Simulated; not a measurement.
All-electron atom: Sg II in [He] 2s1 2p6 3s2 3p6 3d10 4s2 4p6 4d10 4f14 5s2 5p6 5d10 5f14 6s2 6p6 6d4 7s2 (not the ground configuration). Calculated with a radial shooting solver on a logarithmic mesh with Libxc functionals: Dirac Kohn-Sham, LDA (Slater exchange, Perdew-Wang correlation), spin-unpolarised, spherical densities, finite nucleus; open shells are shared between the two j in proportion to 2j + 1; Fermi nuclear charge, rms radius 5.97 fm (estimated from 0.836 A^(1/3) + 0.57 fm).

Unscreened Slater integrals over Kohn-Sham orbitals (cm^-1). Large and small components are both included.

integral          value
F0(6d5/2,6d5/2)   94492
F2(6d5/2,6d5/2)   49517
F4(6d5/2,6d5/2)   32757
F0(6d5/2,6d3/2)   97702
F2(6d5/2,6d3/2)   51102
G2(6d5/2,6d3/2)   50877
G4(6d5/2,6d3/2)   33718
F0(6d5/2,7s1/2)   80441
G2(6d5/2,7s1/2)   31159
F0(6d5/2,5f7/2)  119860
F2(6d5/2,5f7/2)   33635
F4(6d5/2,5f7/2)   16457
G1(6d5/2,5f7/2)   12739
G3(6d5/2,5f7/2)   10802
G5(6d5/2,5f7/2)  8513.0
F0(6d3/2,6d3/2)  101310
F2(6d3/2,6d3/2)   53261
F0(6d3/2,7s1/2)   82115
G2(6d3/2,7s1/2)   28276
F0(6d3/2,5f7/2)  127370
F2(6d3/2,5f7/2)   38413
G3(6d3/2,5f7/2)   13379
G5(6d3/2,5f7/2)   10450
F0(7s1/2,7s1/2)   72839
F0(7s1/2,5f7/2)   92774
G3(7s1/2,5f7/2)  4172.6
F0(5f7/2,5f7/2)  236350
F2(5f7/2,5f7/2)  119170
F4(5f7/2,5f7/2)   78812
F6(5f7/2,5f7/2)   58298

The run behind this took 0.18 s of wall time on one thread (processor not recorded).
